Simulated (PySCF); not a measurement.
First hyperpolarisability: SMILES C#Cc1ccc[cH+]cc1, [C9H7]+, charge +1

Geometry:
```
atom   x (Å)   y (Å)   z (Å)
  C1   3.680   0.090   0.048
  C2   2.467   0.052   0.032
  C3   1.049   0.007   0.013
  C4   0.456  -1.186  -0.462
  C5  -0.888  -1.509  -0.591
  C6  -2.021  -0.742  -0.285
  C7  -2.072   0.548   0.229
  C8  -1.001   1.389   0.563
  C9   0.365   1.158   0.471
 H10   4.758   0.124   0.063
 H11   1.165  -1.960  -0.769
 H12  -1.089  -2.508  -0.989
 H13  -2.985  -1.222  -0.476
 H14  -3.071   0.962   0.394
 H15  -1.280   2.373   0.954
 H16   1.011   1.978   0.796
```

Total charge +1.

Method: quadratic response CAM-B3LYP/aug-cc-pVDZ first hyperpolarisability, Taylor convention, gas phase (PySCF). Geometry: PBE0-D3(BJ)/def2-SVP.

**Question.** What is the first hyperpolarisability, and how does it disperse?

**Answer.** In au, Taylor convention; the vector part is βᵢ = ⅓ Σⱼ (βᵢⱼⱼ + βⱼᵢⱼ + βⱼⱼᵢ):
```
                   process  λ (nm)  β vector norm  β HRS  depolarisation ratio
           static β(0;0,0)       ∞          910.1  380.1                  4.86
second harmonic β(−2ω;ω,ω)    1907         1055.3  439.8                  4.93
         Pockels β(−ω;ω,0)    1907          954.9      –                     –
second harmonic β(−2ω;ω,ω)    1064         1541.4  639.0                  5.11
         Pockels β(−ω;ω,0)    1064         1066.8      –                     –
```

**Question.** Which lowest excitations and polarisabilities go with it?

**Answer.** S1 3.91 eV (f = 0.000); S2 4.06 eV (f = 0.280); S3 4.20 eV (f = 0.016); isotropic α 107.9 au static, 108.7 au at 1907 nm, 110.5 au at 1064 nm, 111.1 au at 953.5 nm, 120.5 au at 532 nm.

Time and hardware: the PySCF run behind this (16 atoms in its input) took 68 s of wall time on one thread of Intel Xeon Platinum 8375C, with a peak memory of 1.1 GiB. The host was shared with other jobs.
